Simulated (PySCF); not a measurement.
Compound: C5H13PSSi.
Numbering: `[SiH3:1][CH2:2][P:3]1[CH2:4][CH2:5][S:6][CH2:7][CH2:8]1`

NICS = −σ at a ghost point: NICS(0) at the centroid of the ring atoms, NICS(1) 1 Å to either side along the normal of their mean plane, zz for the tensor component along that normal. Level: GIAO B97-2/pcSseg-1 (PySCF, non-relativistic, gas phase) on the PBE0-D3(BJ)/def2-SVP geometry, one conformer.

Ring bond lengths (Å): P3–C4 1.861, C4–C5 1.524, C5–S6 1.815, S6–C7 1.815, C7–C8 1.523, C8–P3 1.862.

What do the NICS probes read (ppm)?

```
             ring                                                   type  NICS(0)  NICS(1), two faces  NICS(1)zz, two faces  rms pucker (Å)  centre to ring atoms, mean (Å)
P3–C4–C5–S6–C7–C8  6-membered ring with P and S; formal bonds all single     -3.4         -2.7 / -2.0             3.4 / 6.0            0.30                            1.65
```

What can be read from them?

- P3–C4–C5–S6–C7–C8: mean NICS(1)zz 4.7 ppm, deshielded. C4, C5, C7, C8 have four or more neighbours, and the NICS criterion for π rings isn't applied.

What field does 1 T along the ring normal induce along that normal at the second NICS(1) probe listed for ring P3–C4–C5–S6–C7–C8, 1 Å off the ring?

NICSzz × B0 = 6.0 ppm × 1 T = 6 μT, along the applied field.

Give the inner angles of the rings.

- P3–C4–C5–S6–C7–C8: P3 98.1°, C4 111.3°, C5 113.9°, S6 99.9°, C7 113.6°, C8 111.6°; sum 648.4° against 720° for a flat convex ring.

How shielded are the nuclei of the rings and their hydrogens (means over atoms taken as equivalent)?

| atoms | environment | σ isotropic (ppm) |
| --- | --- | --- |
| P3 | phosphine phosphorus | 372.9 |
| C4 (×2) | sp3 carbon bound to phosphorus | 149.5 |
| C5 (×2) | sp3 carbon bound to sulfur | 150.7 |
| S6 | sulfide sulfur | 493.3 |
| H on C4 (×4) | methylene hydrogen | 29.75 |
| H on C5 (×4) | methylene hydrogen | 28.76 |

How do the values depend on the level or the medium?

```json
{"level": "B97-2/pcSseg-1, gas", "NICS(0), P3–C4–C5–S6–C7–C8": "-3.4", "mean NICS(1)zz, P3–C4–C5–S6–C7–C8": "4.7"}
{"level": "PBE0/pcSseg-1, gas", "NICS(0), P3–C4–C5–S6–C7–C8": "-3.5", "mean NICS(1)zz, P3–C4–C5–S6–C7–C8": "4.7"}
{"level": "PBE0/pcSseg-1, IEF-PCM acetone", "NICS(0), P3–C4–C5–S6–C7–C8": "-3.4", "mean NICS(1)zz, P3–C4–C5–S6–C7–C8": "4.7"}
{"level": "PBE0/pcSseg-1, IEF-PCM tetrahydrofuran", "NICS(0), P3–C4–C5–S6–C7–C8": "-3.4", "mean NICS(1)zz, P3–C4–C5–S6–C7–C8": "4.7"}
```

The geometry is the same throughout; the continuum's cavity takes Bondi-type radii × 1.2.

Wall time of the runs with 21 atoms in the input: B97-2/pcSseg-1 NMR shielding, 40 s; PBE0/pcSseg-1 NMR shielding (3 runs), 41 to 45 s each. They ran on one thread of Arm Neoverse V1. The times give a sense of scale, and aren't a controlled comparison. The machines were shared with other jobs.
